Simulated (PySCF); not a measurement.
Species: 4-(trifluoromethyl)phenol, C7H5F3O.
Geometry (PBE0-D3(BJ)/def2-SVP, Å), atoms numbered from 1 in this order:
```xyz
16
C7H5F3O angstrom
O     -3.1218    0.4401   -0.5143
C     -1.8096    0.2482   -0.2916
C     -0.9713    1.3681   -0.3255
C      0.3908    1.2207   -0.1030
C      0.9350   -0.0387    0.1571
C      2.4106   -0.2158    0.3513
F      3.0188    0.9348    0.6547
F      3.0035   -0.6930   -0.7523
F      2.6771   -1.0860    1.3333
C      0.0981   -1.1546    0.1957
C     -1.2658   -1.0149   -0.0276
H     -3.5847   -0.4032   -0.4637
H     -1.4110    2.3463   -0.5267
H      1.0425    2.0959   -0.1257
H      0.5147   -2.1413    0.4085
H     -1.9183   -1.8924    0.0061
```

Level of theory: PBE0-D3(BJ)/def2-SVP geometry optimisation, gas phase in PySCF.

Take the most abundant isotopes and a rigid rotor. The values belong to one conformer with, in the numbering `[OH:1][c:2]1[cH:3][cH:4][c:5]([C:6]([F:7])([F:8])[F:9])[cH:10][cH:11]1`, H–O1–C2–C3 180°.

(1) What are A, B and C (cm⁻¹)?

(2) What kind of rotor is it?

(3) What does the inertial defect say?

(4) Give the other two planar moments, Paa and Pbb, and the rms extents of the mass along the axes.

(5) Which types of transition are allowed, and where do some lines up to J = 5 fall?

(6) Estimate the classical rotational partition function at 25 K, 100 K and 500 K.

Answers

(1) Ia = 177.51, Ib = 804.23, Ic = 894.19 u·Å²; 505379 MHz·u·Å²/I gives 2847, 628.4 and 565.2 MHz, that is A = 0.09497, B = 0.02096, C = 0.01885 cm⁻¹.

(2) A near-prolate asymmetric top; Ray's κ = -0.945.

(3) Not planar: Δ = Ic − Ia − Ib = -87.55 u·Å². For a rigid frame Δ = −2 Σ m c², so Σ m c² = 43.77 u·Å² lies off the ab plane: 0.00 from hydrogen and 43.77 from heavier atoms. The atom farthest from that plane is 1.23 Å away.

(4) Paa = Σ m a² = (Ib + Ic − Ia)/2 = 760.46 and Pbb = Σ m b² = (Ia + Ic − Ib)/2 = 133.74 u·Å². With the mass M = 162.03 u, the rms extents √(P/M) along a, b and c are 2.17, 0.91, 0.52 Å.

(5) The dipole components are |μa| = 3.05 D, |μb| = 1.33 D, |μc| = 0.05 D. Intensities carry the squares of the components, which stand as 1.00 : 0.19 : 0.00 (a : b : c). Some lines, for components of 0.1 D or more:

| type | branch | J(Ka,Kc) | MHz | lower level (cm⁻¹) |
| --- | --- | --- | --- | --- |
| a | Q | 3(1,2) ← 3(1,3) | 379 | 0.308 |
| a | R | 2(0,2) ← 1(0,1) | 2386 | 0.040 |
| a | R | 3(1,3) ← 2(1,2) | 3485 | 0.191 |
| a | R | 3(0,3) ← 2(0,2) | 3575 | 0.119 |
| a | R | 4(0,4) ← 3(0,3) | 4761 | 0.239 |
| a | R | 4(3,1) ← 3(3,0) | 4777 | 0.914 |
| b | R | 3(1,3) ← 2(0,2) | 5642 | 0.119 |
| a | R | 5(0,5) ← 4(0,4) | 5941 | 0.397 |
| a | R | 5(4,2) ← 4(4,1) | 5971 | 1.599 |
| a | R | 5(2,3) ← 4(2,2) | 5991 | 0.699 |
| a | R | 5(1,4) ← 4(1,3) | 6120 | 0.484 |
| b | R | 4(1,4) ← 3(0,3) | 6712 | 0.239 |
| b | R | 2(2,0) ← 1(1,1) | 9171 | 0.114 |
| b | R | 5(2,4) ← 4(1,3) | 12402 | 0.484 |
| b | Q | 5(4,1) ← 5(3,2) | 15748 | 1.273 |
| b | R | 4(3,1) ← 3(2,2) | 16029 | 0.539 |
| b | R | 4(4,1) ← 3(3,0) | 20526 | 0.914 |

(6) Point group C1, symmetry number σ = 1; q = (√π/σ)·√((kT/h)³/(ABC)), k/h = 20836.6 MHz/K: 21000 at 25 K, 168000 at 100 K, 1870000 at 500 K.

Whether it is a minimum is left open (no frequencies). No vibrational averaging or centrifugal distortion is included, and the geometry carries the error of its method.

Time: 1.7 min wall; peak memory 0.89 GiB. Hardware: Arm Neoverse V1, one thread (shared host). These figures are those of the optimisation.
